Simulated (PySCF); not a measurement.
C5H7N. Atoms are numbered in the order given.

```xyz
13

C      0.0332    -2.1540     0.0000
C      0.0309    -0.8158     0.0000
C     -1.1629     0.0414     0.0000
N     -0.9417     1.2972     0.0000
C      0.4952     1.5234     0.0000
C      1.1944     0.1463     0.0000
H      0.9614    -2.7311     0.0000
H     -0.9059    -2.7140     0.0000
H     -2.1852    -0.3581     0.0000
H      0.7551     2.1363    -0.8793
H      0.7551     2.1363     0.8793
H      1.8333     0.0010     0.8846
H      1.8333     0.0010    -0.8846
```
Charge 0, spin multiplicity 1.

The structure is a stationary point at PBE0-D3(BJ)/def2-SVP. One conformer was computed; it need not be the lowest.

These are CAM-B3LYP/def2-TZVP (PySCF) values and carry that method's errors.

ESP charges are fitted to the potential on shells at 1.4 to 2.0 van der Waals radii. Atomic charges (e):

```tsv
atom	ESP fit	meta-Löwdin	Mulliken	IAO
C1	-0.84	-0.27	-0.30	-0.32
C2	0.47	0.01	0.04	?
C3	0.19	0.02	-0.12	?
N4	-0.57	-0.26	-0.17	?
C5	0.27	-0.10	-0.08	?
C6	-0.37	-0.23	-0.22	?
H7	0.28	0.12	0.13	0.15
H8	0.25	0.12	0.13	0.15
H9	0.07	0.12	0.13	0.15
H10	0.03	0.12	0.11	0.15
H11	0.03	0.12	0.11	0.15
H12	0.10	0.12	0.12	0.15
H13	0.10	0.12	0.12	0.15
```

**Question.** Complete the blanks. (The exact figures need the calculation; the answer reports its results.)

**Answer.** 
- C2, IAO: 0.00
- C3, IAO: 0.01
- N4, IAO: -0.28
- C5, IAO: -0.15
- C6, IAO: -0.29

Computed Mayer and Wiberg (Löwdin basis) orders of the bonds:
```tsv
bond	Mayer	Wiberg
C1–C2	1.77	2.02
C2–C3	1.04	1.19
C3–N4	1.98	2.21
N4–C5	0.97	1.31
C2–C6	0.94	1.13
C5–C6	0.99	1.17
C1–H7	0.97	0.89
C1–H8	0.97	0.88
C3–H9	0.96	0.85
C5–H10	0.97	0.87
C5–H11	0.97	0.87
C6–H12	0.95	0.85
C6–H13	0.95	0.85
```
